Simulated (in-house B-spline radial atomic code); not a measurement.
The outermost shell (largest non-relativistic mean radius) with and without relativity; Dirac values are averaged over j. Computed with an all-electron radial atomic-structure program (B-spline basis): non-relativistic Hartree-Fock and Dirac-Hartree-Fock, averages of the configuration (point nuclei without relativity, finite nuclei with it).

```
ion           configuration  outermost shell  radius non-relativistic (bohr)  radius Dirac (bohr)  radius change (%)  level non-relativistic (eV)  level Dirac (eV)  spin-orbit splitting (eV)
  N            [He] 2s2 2p3               2p                          1.4466               1.4467          0.0037859                      -13.841           -13.835                   0.018983
  P            [Ne] 3s2 3p3                ?                               ?                    ?                  ?                            ?                 ?                          ?
 As       [Ar] 3d10 4s2 4p3               4p                          2.5611               2.5545           -0.25801                       -8.983            -8.953                     0.2844
 Sb       [Kr] 4d10 5s2 5p3               5p                          2.9519               2.9278           -0.81579                       -8.143           -8.1059                    0.64319
 Bi  [Xe] 4f14 5d10 6s2 6p3                ?                               ?                    ?                  ?                            ?                 ?                          ?
 Mc  [Rn] 5f14 6d10 7s2 7p3               7p                          3.4238                3.241            -5.3389                       -7.304           -7.9545                     6.2674
```

Q: Fill in the row of P.

A: outermost shell: 3p; radius non-relativistic (bohr): 2.3688; radius Dirac (bohr): 2.369; radius change (%): 0.0077672; level non-relativistic (eV): -9.539; level Dirac (eV): -9.5262; spin-orbit splitting (eV): 0.056399.

Q: Fill in the row of Bi.

A: outermost shell: 6p; radius non-relativistic (bohr): 3.1365; radius Dirac (bohr): 3.0508; radius change (%): -2.7328; level non-relativistic (eV): -7.788; level Dirac (eV): -7.8082; spin-orbit splitting (eV): 2.1036.

Run times: 12 timed runs behind this needed 0.03 to 2.9 s of wall time each (median 0.55 s), on one thread (processor not recorded).
